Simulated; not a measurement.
PBE against PBE0 for TiS. Each level is taken at its own relaxed geometries (where no basis is named, def2-TZVP; DFT functionals carry a dispersion term only where D3 is named).

The structure compared is the lowest at PBE0 among those that both levels reach and that pass the checks made (modes over 15 cm⁻¹, clear bonding, no singlet with degenerate open orbitals and, where defined, T1 under 0.022 for singlets or 0.03 for open shells and <S²> within 0.1 of the pure value). Its geometry at PBE0:

```xyz
2

Ti     0.0038    -0.0478    -1.0321
S     -0.0038     0.0478     1.0321
```
Charge 0, spin multiplicity 3.

```csv
quantity,PBE,r2SCANh,B3LYP (VWN5),PBE0,CAM-B3LYP,PBE − PBE0
quintet above triplet (kcal/mol),49.5,38.8,39.7,38.3,34.8,+11.2
mean S–Ti bond of the triplet (Å),2.079,2.072,2.080,2.066,2.064,+0.012
highest mode of the triplet (cm⁻¹),565,581,572,586,594,-21
```

Energy differences are electronic, without zero-point terms. Open shells are unrestricted. Multiplicity 1 is left out (<S²> = 0.978 at PBE0). The multiplicity alone is fixed; the levels may sit in different spatial states. CCSD(T) was run as well and its T1 diagnostic is 0.041 or more at all its ends: a warning sign that the checks above can't see in DFT.

PBE0 is itself an approximate functional, so these are differences between two approximations. Differences are taken before rounding.
Like structures have the same bonds, angles within 12° and torsions within 30°; open shells and d-metal species must also agree within 0.045 Å and 12 % in the top mode, and such a diatomic may not be both longer by over 0.015 Å and stiffer by over 3 % at one level, to screen out the grossest mismatches of electronic state.
Bonds are judged by distance (1.2 times the sum of covalent radii, 1.32 for bridging hydrogen, 1.5 where pieces are held stiffly; atoms across a flat four-ring of two O, N, S or halogen bridges, and doubly bridged s-block atoms, are not joined).
